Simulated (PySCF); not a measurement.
PySCF input for Al(F)(OMe)(NH2) (CH5AlFNO), SMILES C[O][Al]([NH2])[F], r2SCAN/def2-TZVP. The structure is a stationary point at r2SCAN-D4/def2-SVP. The structure was generated by enumeration; whether it is a known compound was not checked. Other conformers were not sampled.

```python
import numpy as np
from pyscf import gto, scf, dft, lo
from pyscf.data import radii
from pyscf.prop.polarizability import rks as pol

mol = gto.M(
    atom='''
    Al   -0.04225980   -0.50109051    0.00000000
    F    -1.68731007   -0.75534941   -0.00000000
    O     0.58261301    1.06391096   -0.00000000
    C     0.14936158    2.39025148    0.00000000
    H     0.53008686    2.92347945    0.89034041
    H    -0.95345788    2.48271988   -0.00000000
    H     0.53008687    2.92347944   -0.89034041
    N     1.03938510   -1.88430477    0.00000000
    H     0.74384273   -2.85423485   -0.00000000
    H     2.05184012   -1.82578577    0.00000000
    ''',
    basis='def2-TZVP',
    charge=0,
    spin=0,
    symmetry=True,
    max_memory=1600,
    verbose=4,
)
mf = dft.RKS(mol, xc='r2scan').density_fit(auxbasis='def2-universal-jkfit')
mf.grids.level = 4
mf.conv_tol = 1e-10
mf.max_cycle = 100
mf.kernel()
mf.analyze()

# [left out here: the lines that compute and print the populations, bond orders and multipoles]
```

Log of the run:

```
PySCF version 2.14.0

[INPUT] verbose = 4
[INPUT] num. atoms = 10
[INPUT] num. electrons = 48
[INPUT] charge = 0
[INPUT] spin (= nelec alpha-beta = 2S) = 0
[INPUT] symmetry True subgroup None
[INPUT] Mole.unit = angstrom
[INPUT] Symbol           X                Y                Z      unit          X                Y                Z       unit  Magmom
[INPUT]  1 Al    -0.042259800000  -0.501090510000   0.000000000000 AA   -0.079859448079  -0.946923827519   0.000000000000 Bohr   0.0
[INPUT]  2 F     -1.687310070000  -0.755349410000   0.000000000000 AA   -3.188553919521  -1.427403513252   0.000000000000 Bohr   0.0
[INPUT]  3 O      0.582613010000   1.063910960000   0.000000000000 AA    1.100979025508   2.010500335323   0.000000000000 Bohr   0.0
[INPUT]  4 C      0.149361580000   2.390251480000   0.000000000000 AA    0.282252479732   4.516920666036   0.000000000000 Bohr   0.0
[INPUT]  5 H      0.530086860000   2.923479450000   0.890340410000 AA    1.001718987631   5.524575491294   1.682499532533 Bohr   0.0
[INPUT]  6 H     -0.953457880000   2.482719880000   0.000000000000 AA   -1.801774264508   4.691660617213   0.000000000000 Bohr   0.0
[INPUT]  7 H      0.530086870000   2.923479440000  -0.890340410000 AA    1.001719006528   5.524575472397  -1.682499532533 Bohr   0.0
[INPUT]  8 N      1.039385100000  -1.884304770000   0.000000000000 AA    1.964153176954  -3.560819950512   0.000000000000 Bohr   0.0
[INPUT]  9 H      0.743842730000  -2.854234850000   0.000000000000 AA    1.405659039449  -5.393722161689   0.000000000000 Bohr   0.0
[INPUT] 10 H      2.051840120000  -1.825785770000   0.000000000000 AA    3.877415878195  -3.450235067428   0.000000000000 Bohr   0.0

nuclear repulsion = 224.688943214031
point group symmetry = Cs
symmetry origin: [-2.75585055e-09  0.00000000e+00  0.00000000e+00]
symmetry axis x: [ 1.00000000e+00  2.90950322e-10 -2.18719431e-10]
symmetry axis y: [ 2.90950322e-10 -1.00000000e+00 -8.11314628e-11]
[...]
MO #144 (A' #99), energy= 4.07435156666698 occ= 0
MO #145 (A' #100), energy= 4.21875503355388 occ= 0
MO #146 (A' #101), energy= 4.25807485695287 occ= 0
MO #147 (A" #46), energy= 4.26627832683919 occ= 0
MO #148 (A" #47), energy= 4.3593129274595 occ= 0
MO #149 (A" #48), energy= 4.36754321917652 occ= 0
MO #150 (A' #102), energy= 4.41803729128985 occ= 0
MO #151 (A' #103), energy= 4.52632336001033 occ= 0
MO #152 (A' #104), energy= 4.60342953521881 occ= 0
MO #153 (A" #49), energy= 4.71006674338605 occ= 0
MO #154 (A" #50), energy= 4.86670311545652 occ= 0
MO #155 (A' #105), energy= 4.8952573603112 occ= 0
MO #156 (A' #106), energy= 5.1138106738755 occ= 0
MO #157 (A' #107), energy= 5.17143568812985 occ= 0
MO #158 (A" #51), energy= 5.25315355554411 occ= 0
MO #159 (A' #108), energy= 5.26411350800096 occ= 0
MO #160 (A' #109), energy= 5.45613076684779 occ= 0
MO #161 (A' #110), energy= 5.46304367630693 occ= 0
MO #162 (A" #52), energy= 5.46587316443516 occ= 0
MO #163 (A' #111), energy= 5.81669182915398 occ= 0
MO #164 (A" #53), energy= 5.90174768089754 occ= 0
MO #165 (A' #112), energy= 5.97670442477062 occ= 0
MO #166 (A' #113), energy= 6.20859503855766 occ= 0
MO #167 (A" #54), energy= 6.5424679463437 occ= 0
MO #168 (A' #114), energy= 6.66267322420719 occ= 0
MO #169 (A" #55), energy= 6.88912569385178 occ= 0
MO #170 (A' #115), energy= 6.98191026152704 occ= 0
MO #171 (A' #116), energy= 6.98722436265663 occ= 0
MO #172 (A" #56), energy= 6.99424270534323 occ= 0
MO #173 (A' #117), energy= 7.00544165641091 occ= 0
MO #174 (A" #57), energy= 7.00610701647944 occ= 0
MO #175 (A" #58), energy= 7.01416426194478 occ= 0
MO #176 (A' #118), energy= 7.01638975855797 occ= 0
MO #177 (A' #119), energy= 7.04882665435864 occ= 0
MO #178 (A' #120), energy= 7.26823557488554 occ= 0
MO #179 (A' #121), energy= 8.04179624110944 occ= 0
MO #180 (A" #59), energy= 8.42614139240041 occ= 0
MO #181 (A' #122), energy= 8.48770314717713 occ= 0
MO #182 (A" #60), energy= 8.61721760773433 occ= 0
MO #183 (A' #123), energy= 8.78347248533137 occ= 0
MO #184 (A' #124), energy= 8.79572984063931 occ= 0
MO #185 (A" #61), energy= 9.22037020309936 occ= 0
MO #186 (A' #125), energy= 9.82998766313947 occ= 0
MO #187 (A' #126), energy= 9.86719839813538 occ= 0
MO #188 (A' #127), energy= 22.3681809525439 occ= 0
MO #189 (A' #128), energy= 31.732880340971 occ= 0
MO #190 (A' #129), energy= 43.8703777484614 occ= 0
MO #191 (A' #130), energy= 56.9701585386862 occ= 0
 ** Mulliken pop on meta-lowdin orthogonal AOs  **
 ** Mulliken pop  **
pop of  0 Al 1s           1.99996
pop of  0 Al 2s           1.99922
pop of  0 Al 3s           0.53029
pop of  0 Al 4s           0.00580
pop of  0 Al 5s           0.00016
pop of  0 Al 2px          1.99989
pop of  0 Al 2py          1.99989
pop of  0 Al 2pz          1.99986
pop of  0 Al 3px          0.33716
pop of  0 Al 3py          0.40327
pop of  0 Al 3pz          0.38059
pop of  0 Al 4px          0.00959
pop of  0 Al 4py          0.00677
pop of  0 Al 4pz          0.00204
pop of  0 Al 5px          0.00027
pop of  0 Al 5py          0.00028
pop of  0 Al 5pz          0.00027
pop of  0 Al 6px          0.00066
pop of  0 Al 6py          0.00052
pop of  0 Al 6pz          0.00003
pop of  0 Al 3dxy         0.01050
pop of  0 Al 3dyz         0.02216
pop of  0 Al 3dz^2        0.00219
pop of  0 Al 3dxz         0.01670
pop of  0 Al 3dx2-y2      0.00666
pop of  0 Al 4dxy         0.00205
pop of  0 Al 4dyz         0.00046
pop of  0 Al 4dz^2        0.00050
pop of  0 Al 4dxz         0.00046
pop of  0 Al 4dx2-y2      0.00364
pop of  0 Al 4f-3         0.00152
pop of  0 Al 4f-2         0.00027
pop of  0 Al 4f-1         0.00052
pop of  0 Al 4f+0         0.00136
pop of  0 Al 4f+1         0.00024
pop of  0 Al 4f+2         0.00052
pop of  0 Al 4f+3         0.00062
pop of  1 F 1s            1.99996
pop of  1 F 2s            1.83861
pop of  1 F 3s            0.00138
pop of  1 F 4s            0.00023
pop of  1 F 5s            0.00003
pop of  1 F 2px           1.86122
pop of  1 F 2py           1.91946
pop of  1 F 2pz           1.91184
pop of  1 F 3px           0.00079
pop of  1 F 3py           0.00161
pop of  1 F 3pz           0.00236
pop of  1 F 4px           0.00117
pop of  1 F 4py           0.00031
pop of  1 F 4pz           0.00023
pop of  1 F 3dxy          0.00144
pop of  1 F 3dyz          0.00005
pop of  1 F 3dz^2         0.00082
pop of  1 F 3dxz          0.00150
pop of  1 F 3dx2-y2       0.00254
pop of  1 F 4dxy          0.00024
pop of  1 F 4dyz          0.00001
pop of  1 F 4dz^2         0.00016
pop of  1 F 4dxz          0.00028
pop of  1 F 4dx2-y2       0.00050
pop of  1 F 4f-3          0.00004
pop of  1 F 4f-2          0.00000
pop of  1 F 4f-1          0.00000
pop of  1 F 4f+0          0.00001
pop of  1 F 4f+1          0.00003
pop of  1 F 4f+2          0.00002
pop of  1 F 4f+3          0.00005
pop of  2 O 1s            1.99995
pop of  2 O 2s            1.59118
pop of  2 O 3s            0.00229
pop of  2 O 4s            0.00052
pop of  2 O 5s            0.00007
pop of  2 O 2px           1.80937
pop of  2 O 2py           1.38806
pop of  2 O 2pz           1.82459
pop of  2 O 3px           0.00473
pop of  2 O 3py           0.00228
pop of  2 O 3pz           0.00637
pop of  2 O 4px           0.00079
pop of  2 O 4py           0.00100
pop of  2 O 4pz           0.00057
pop of  2 O 3dxy          0.00204
pop of  2 O 3dyz          0.00037
pop of  2 O 3dz^2         0.00120
pop of  2 O 3dxz          0.00107
pop of  2 O 3dx2-y2       0.00150
pop of  2 O 4dxy          0.00026
pop of  2 O 4dyz          0.00015
pop of  2 O 4dz^2         0.00015
pop of  2 O 4dxz          0.00015
pop of  2 O 4dx2-y2       0.00015
pop of  2 O 4f-3          0.00026
pop of  2 O 4f-2          0.00000
pop of  2 O 4f-1          0.00023
pop of  2 O 4f+0          0.00014
pop of  2 O 4f+1          0.00004
pop of  2 O 4f+2          0.00014
pop of  2 O 4f+3          0.00034
pop of  3 C 1s            1.99991
pop of  3 C 2s            1.01667
pop of  3 C 3s            0.00309
pop of  3 C 4s            0.00128
pop of  3 C 5s            0.00011
pop of  3 C 2px           1.09948
pop of  3 C 2py           0.81417
pop of  3 C 2pz           1.13826
pop of  3 C 3px           0.00392
pop of  3 C 3py           0.00475
pop of  3 C 3pz           0.00301
pop of  3 C 4px           0.00031
pop of  3 C 4py           0.00069
pop of  3 C 4pz           0.00029
pop of  3 C 3dxy          0.00250
pop of  3 C 3dyz          0.00318
pop of  3 C 3dz^2         0.00132
pop of  3 C 3dxz          0.00064
pop of  3 C 3dx2-y2       0.00235
pop of  3 C 4dxy          0.00013
pop of  3 C 4dyz          0.00005
pop of  3 C 4dz^2         0.00017
pop of  3 C 4dxz          0.00011
pop of  3 C 4dx2-y2       0.00009
pop of  3 C 4f-3          0.00017
pop of  3 C 4f-2          0.00003
pop of  3 C 4f-1          0.00082
pop of  3 C 4f+0          0.00001
pop of  3 C 4f+1          0.00053
pop of  3 C 4f+2          0.00005
pop of  3 C 4f+3          0.00065
pop of  4 H 1s            0.88451
pop of  4 H 2s            0.00461
pop of  4 H 3s            0.00239
pop of  4 H 2px           0.00025
pop of  4 H 2py           0.00025
pop of  4 H 2pz           0.00058
pop of  5 H 1s            0.89487
pop of  5 H 2s            0.00434
pop of  5 H 3s            0.00235
pop of  5 H 2px           0.00086
pop of  5 H 2py           0.00021
pop of  5 H 2pz           0.00014
pop of  6 H 1s            0.88451
pop of  6 H 2s            0.00461
pop of  6 H 3s            0.00239
pop of  6 H 2px           0.00025
pop of  6 H 2py           0.00025
pop of  6 H 2pz           0.00058
pop of  7 N 1s            1.99992
pop of  7 N 2s            1.34115
pop of  7 N 3s            0.00138
pop of  7 N 4s            0.00165
pop of  7 N 5s            0.00013
pop of  7 N 2px           1.29548
pop of  7 N 2py           1.33594
pop of  7 N 2pz           1.75872
pop of  7 N 3px           0.00098
pop of  7 N 3py           0.00123
pop of  7 N 3pz           0.02645
pop of  7 N 4px           0.00078
pop of  7 N 4py           0.00102
pop of  7 N 4pz           0.00052
pop of  7 N 3dxy          0.00076
pop of  7 N 3dyz          0.00005
pop of  7 N 3dz^2         0.00253
pop of  7 N 3dxz          0.00006
pop of  7 N 3dx2-y2       0.00083
pop of  7 N 4dxy          0.00014
pop of  7 N 4dyz          0.00005
pop of  7 N 4dz^2         0.00022
pop of  7 N 4dxz          0.00006
pop of  7 N 4dx2-y2       0.00023
pop of  7 N 4f-3          0.00016
pop of  7 N 4f-2          0.00002
pop of  7 N 4f-1          0.00037
pop of  7 N 4f+0          0.00038
pop of  7 N 4f+1          0.00035
pop of  7 N 4f+2          0.00000
pop of  7 N 4f+3          0.00067
pop of  8 H 1s            0.74353
pop of  8 H 2s            0.00464
pop of  8 H 3s            0.00359
pop of  8 H 2px           0.00024
pop of  8 H 2py           0.00057
pop of  8 H 2pz           0.00168
pop of  9 H 1s            0.74253
pop of  9 H 2s            0.00448
pop of  9 H 3s            0.00360
pop of  9 H 2px           0.00058
pop of  9 H 2py           0.00022
pop of  9 H 2pz           0.00166
 [note: PySCF takes these on meta-Lowdin orbitals]
 ** Mulliken atomic charges  **
charge of    0Al =      1.25311
charge of    1F =     -0.54692
charge of    2O =     -0.63996
charge of    3C =     -0.09875
charge of    4H =      0.10741
charge of    5H =      0.09723
charge of    6H =      0.10741
charge of    7N =     -0.77221
charge of    8H =      0.24575
charge of    9H =      0.24692
Dipole moment(X, Y, Z, Debye):  1.39577, -0.13925, -0.00000
Mulliken charges [ 0.7611 -0.3714 -0.3699 -0.1268  0.0961  0.0988  0.0961 -0.6704  0.243
  0.2432] spin [0. 0. 0. 0. 0. 0. 0. 0. 0. 0.]
lowdin charges [-0.0889 -0.0317  0.0822 -0.3563  0.1029  0.1034  0.1029 -0.2554  0.17
  0.1707] spin [0. 0. 0. 0. 0. 0. 0. 0. 0. 0.]
meta_lowdin charges [ 1.2531 -0.5469 -0.64   -0.0987  0.1074  0.0972  0.1074 -0.7722  0.2458
  0.2469] spin [0. 0. 0. 0. 0. 0. 0. 0. 0. 0.]
IAO charges [ 1.4024 -0.5788 -0.6783 -0.1803  0.1352  0.1229  0.1352 -0.9175  0.2789
  0.2803] spin [0. 0. 0. 0. 0. 0. 0. 0. 0. 0.]
bond order Al1-F2: Mayer 1.069, Wiberg (Lowdin) 1.673
bond order Al1-O3: Mayer 1.220, Wiberg (Lowdin) 1.564
bond order Al1-C4: Mayer 0.047, Wiberg (Lowdin) 0.196
bond order O3-C4: Mayer 0.936, Wiberg (Lowdin) 1.562
bond order C4-H5: Mayer 0.972, Wiberg (Lowdin) 0.941
bond order C4-H6: Mayer 0.967, Wiberg (Lowdin) 0.935
bond order C4-H7: Mayer 0.972, Wiberg (Lowdin) 0.941
bond order Al1-N8: Mayer 1.212, Wiberg (Lowdin) 1.578
bond order Al1-H9: Mayer 0.021, Wiberg (Lowdin) 0.114
bond order N8-H9: Mayer 0.916, Wiberg (Lowdin) 0.943
bond order Al1-H10: Mayer 0.021, Wiberg (Lowdin) 0.114
bond order N8-H10: Mayer 0.917, Wiberg (Lowdin) 0.942
dipole / D [ 1.3958 -0.1393 -0.    ] traceless quadrupole (Buckingham) / D A [[-6.2069 -5.3098 -0.    ]
 [-5.3098  6.4249  0.    ]
 [-0.      0.     -0.218 ]]
ESP charges [ 1.344  -0.4699 -0.4882 -0.2218  0.116   0.0828  0.116  -1.421   0.4785
  0.4638]
Isotropic polarizability 45.690231112
Polarizability anisotropy 13.2022900399
 [note: both in bohr^3. PySCF forms this anisotropy from the diagonal elements only; the tensor also has xy = -2.24 in these axes, so the true, rotation-invariant anisotropy is somewhat larger]
```

The calculation finished and met its thresholds.
